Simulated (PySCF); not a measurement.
Labels have come off several samples. The candidates:

A. `InChI=1S/C5H5N3O/c1-2-3-6-5-7-4-8-9-5/h2-4H,1H2/b6-3+`
B. `C(/C=C/CC)(=O)NC`
C. `InChI=1S/C6H11NO/c1-4-6(8)7-5(2)3/h4-5H,1H2,2-3H3,(H,7,8)`

Spectrum 1. $^{13}$C{$^{1}$H} NMR (computed): δ 163.8 (C), 137.5 (CH), 137.0 (CH2), 41.3 (CH), 25.9 (CH3).

Spectrum 2. $^{13}$C{$^{1}$H} NMR (computed): δ 165.6 (C), 158.2 (CH), 128.4 (CH), 31.9 (CH2), 26.2 (CH3), 16.7 (CH3).

Spectrum 3. $^{13}$C{$^{1}$H} NMR (computed): δ 184.6 (C), 174.0 (CH), 163.8 (CH), 147.7 (CH), 146.1 (CH2).

All values are calculated (PySCF 2.14): structure optimised with GFN2-xTB, shielding tensors at PBE0/pcSseg-1 (GIAO). Non-relativistic, equivalent nuclei averaged, in vacuum, one computed conformer.

δ = σ(ref) − σ, references computed at the same level: TMS for $^{13}$C (σref 186.93). Acid and N–H amide carbonyl carbons lie up to 10 ppm further downfield in solution (hydrogen bonding). Shifts are as computed. Against solution values, carbons near 30 ppm lie about +3 ppm off and those near 130 ppm about +5 ppm (rms about the fit 2.1 ppm; single classes can miss by 10 ppm). Of 1328 compounds with measured shifts, 309 miss one by over three times the rms of a fit or turn the order of signals round; such compounds aren't used in these exercises. Signals without a measured value on file couldn't be tested in this way; 1H shifts scatter by 0.2 ppm about their fit, and single ones miss by 0.5 ppm.

Question: Match each spectrum to its structure.

Answer: 1–C, 2–B, 3–A.

- Spectrum 1 (C): 5 $^{13}$C signals; δC 163.8 is an amide carbonyl carbon; δC 137.5 is an α carbon of a C=C–C=O unit.
- Spectrum 2 (B): 6 $^{13}$C signals; δC 165.6 is an amide carbonyl carbon; δC 158.2 is a β carbon of a C=C–C=O unit.
- Spectrum 3 (A): 5 $^{13}$C signals; δC 184.6 is an aromatic carbon bearing nitrogen; δC 147.7 is an alkene CH.

Run times: 3 timed runs behind this (PBE0/pcSseg-1 NMR shielding; inputs of 14 to 19 atoms) needed 19 to 31 s of wall time each, on one thread of Arm Neoverse V2 or Intel Xeon 6975P-C. The hosts were shared with other jobs.
